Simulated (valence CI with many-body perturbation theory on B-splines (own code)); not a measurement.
Forbidden lines of Ts CIV

Level of theory: valence CI with perturbative core correlation (CI+MBPT): four valence electrons over a frozen Dirac-Fock core [Ne], a basis of 11 s, 11 p, 10 d, 8 f, 5 g, 2 h functions for each j, with the one-electron correlation potential Σ1, the two-electron term Σ2, the three-electron term Σ3, Breit, model QED; selected CI, second order for the rest, scaled by the run's own slope (own B-spline code, finite nucleus).

No measured spectrum was set against this ion. As an estimate, large intervals hold to a few tenths of a per cent, small ones and those within an open d or f shell to about a per cent. Among the levels kept, up to 930 cm⁻¹ of a level comes from second order outside the variational space, and about a tenth of that is noise between levels of different J, which matters for small intervals. The start configuration was taken from a lighter ion of the sequence.

Lines 51 to 76 of 76 in falling wavelength, among levels below 12990 eV, chosen from the decays that carry over 1 % of a level's rate. Wavelengths and rates use the calculated energies. Electric multipoles are in the length gauge, E1 and E2 with the static RPA response of the core. S is in atomic units (e²a₀⁴ for E2 and M2, e²a₀⁶ for E3), for M1 in squared Bohr magnetons. Weak lines are less certain than strong ones. Lines between different terms over intervals too small for the method are left out, as are lines whose strength nearly cancels. The highest levels of a list are the least certain.

Levels are named by their leading jj configuration (3d3/2^4 stands for four electrons in 3d with j = 3/2), which in mixed levels can hold well under half, so a name can repeat and another be missing. Letters in brackets count levels of one name in rising energy.

| λ vac (Å) | Upper | Lower | Type | A (s⁻¹) | S (a.u.) |
| --- | --- | --- | --- | --- | --- |
| 2.334 | (3s 3p1/2 3d5/2^2) J=4 [b] | (3s^2 3p1/2 3d5/2) J=3 | E2 | 6.02e+11 | 3.35e-04 |
| 2.331 | (3s 3p1/2 3d3/2 3d5/2) J=4 [b] | (3s^2 3p1/2 3d3/2) J=2 | E2 | 3.60e+11 | 1.99e-04 |
| 2.330 | (3s 3p1/2 3d5/2^2) J=3 [b] | (3s^2 3p1/2 3d5/2) J=2 | E2 | 5.32e+11 | 2.28e-04 |
| 2.329 | (3s 3p1/2^2 3d5/2) J=2 | (3s^2 3p1/2^2) J=0 | E2 | 3.98e+11 | 1.22e-04 |
| 2.328 | (3s 3p1/2 3d5/2^2) J=2 [b] | (3s^2 3p1/2 3d5/2) J=3 | E2 | 4.73e+11 | 1.44e-04 |
| 2.328 | (3s 3p1/2 3d3/2 3d5/2) J=2 [b] | (3s^2 3p1/2 3d3/2) J=2 | E2 | 3.46e+11 | 1.06e-04 |
| 2.328 | (3p1/2^2 3d5/2^2) J=2 | (3s 3p1/2^2 3d5/2) J=2 | E2 | 5.08e+11 | 1.55e-04 |
| 2.327 | (3p1/2^2 3d3/2 3d5/2) J=3 | (3s 3p1/2^2 3d3/2) J=1 | E2 | 1.26e+11 | 5.38e-05 |
| 2.325 | (3s 3p1/2 3d5/2^2) J=1 [a] | (3s^2 3p1/2 3d5/2) J=2 | E2 | 4.34e+11 | 7.89e-05 |
| 2.325 | (3p1/2^2 3d3/2 3d5/2) J=2 | (3s 3p1/2^2 3d3/2) J=2 | E2 | 9.74e+10 | 2.95e-05 |
| 2.324 | (3p1/2^2 3d5/2^2) J=4 | (3s 3p1/2^2 3d5/2) J=3 | E2 | 4.15e+11 | 2.26e-04 |
| 2.323 | (3p1/2^2 3d3/2 3d5/2) J=4 | (3s 3p1/2^2 3d3/2) J=2 | E2 | 3.00e+11 | 1.63e-04 |
| 2.323 | (3s 3p1/2 3d3/2 3d5/2) J=1 [b] | (3s^2 3p1/2 3d3/2) J=2 | E2 | 3.80e+11 | 6.88e-05 |
| 2.321 | (3s 3p1/2 3d3/2 3d5/2) J=0 | (3s^2 3p1/2 3d3/2) J=2 | E2 | 4.07e+11 | 2.45e-05 |
| 2.320 | (3s 3p1/2 3p3/2 3d5/2) J=0 | (3s^2 3p1/2 3p3/2) J=2 | E2 | 3.90e+11 | 2.34e-05 |
| 2.319 | (3p1/2^2 3d3/2 3d5/2) J=2 | (3s 3p1/2^2 3d3/2) J=1 | E2 | 2.19e+11 | 6.55e-05 |
| 2.315 | (3p1/2^2 3d5/2^2) J=2 | (3s 3p1/2^2 3d5/2) J=3 | E2 | 1.31e+11 | 3.90e-05 |
| 2.313 | (3p1/2^2 3d3/2 3d5/2) J=1 | (3s 3p1/2^2 3d3/2) J=1 | E2 | 2.92e+11 | 5.19e-05 |
| 2.312 | (3s 3p1/2 3d5/2^2) J=1 [b] | (3s^2 3p1/2 3d5/2) J=3 | E2 | 2.10e+11 | 3.71e-05 |
| 2.307 | (3p1/2^2 3d5/2^2) J=0 | (3s 3p1/2^2 3d5/2) J=2 | E2 | 4.94e+11 | 2.88e-05 |
| 1.896 | (3s 3p1/2^2 4p1/2) J=0 | (3s 3p1/2^2 3p3/2) J=2 | E2 | 2.96e+12 | 6.48e-05 |
| 1.889 | (3s^2 3p1/2 4p1/2) J=0 | (3s^2 3p1/2 3p3/2) J=2 | E2 | 3.04e+12 | 6.54e-05 |
| 1.036 | (3s^2 3p1/2 4p3/2) J=2 | (3s^2 3p1/2^2) J=0 | E2 | 1.53e+12 | 8.12e-06 |
| 0.9953 | (3s 3p1/2^2 4d3/2) J=2 | (3s^2 3p1/2^2) J=0 | E2 | 1.59e+13 | 6.92e-05 |
| 0.9900 | (3s^2 3p1/2 4f5/2) J=2 | (3s^2 3p1/2^2) J=0 | E2 | 2.27e+13 | 9.66e-05 |
| 0.9728 | (3s 3p1/2^2 4d5/2) J=2 | (3s^2 3p1/2^2) J=0 | E2 | 1.10e+13 | 4.27e-05 |

The calculation behind this took 2.3 min on one thread of Intel Xeon Platinum 8488C (Sapphire Rapids). The host was shared with other jobs, which can slow a run.
